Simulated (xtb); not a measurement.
C4H13AlN (SMILES CC[N](C)(C)->[AlH2]), doublet, at a GFN2-xTB geometry (such geometries of metal compounds can be far from the true shape) (the spin is typed, not shown lowest).

Input for xtb:
```
$ xtb mol.xyz --gfn 1 --chrg 0 --uhf 1 --json

# file mol.xyz
19

Al    -1.59979072    -0.88786746    -0.40362325
H     -1.14503255    -2.39544136    -0.09897162
H     -1.35171419    -0.61314711    -1.96399238
C     -0.34890626     2.11541956     0.52010680
C      0.55742139     1.22202877    -0.31216783
N      0.41448270    -0.19746673     0.00760812
C      1.30725082    -0.96939952    -0.84313427
C      0.71112744    -0.48363466     1.40074643
H     -1.35034951     1.66912963     0.54156864
H      0.01323049     2.22928944     1.53870110
H     -0.41001572     3.10128350     0.06729033
H      0.27856090     1.32626235    -1.36469672
H      1.60694945     1.53391976    -0.19885799
H      1.06790300    -0.76990160    -1.88578293
H      1.14148954    -2.02875673    -0.65723038
H      2.35858774    -0.72420002    -0.65673259
H      1.72635370    -0.17493996     1.67377588
H     -0.00712208     0.02066504     2.04483164
H      0.60569914    -1.55610371     1.56063546
```

**Question.** What partial charges in atom order does GFN1-xTB (xtb) give?

**Answer.** Al1 0.16, H2 -0.19, H3 -0.19, C4 -0.09, C5 0.08, N6 -0.24, C7 0.05, C8 0.05, H9 0.04, H10 0.03, H11 0.04, H12 0.04, H13 0.02, H14 0.04, H15 0.04, H16 0.02, H17 0.02, H18 0.03, H19 0.04

**Question.** What dipole moment does GFN1-xTB give?

**Answer.** 5.22 D

**Question.** Give the total energy at the level GFN1-xTB.

**Answer.** -19.8880 Eh
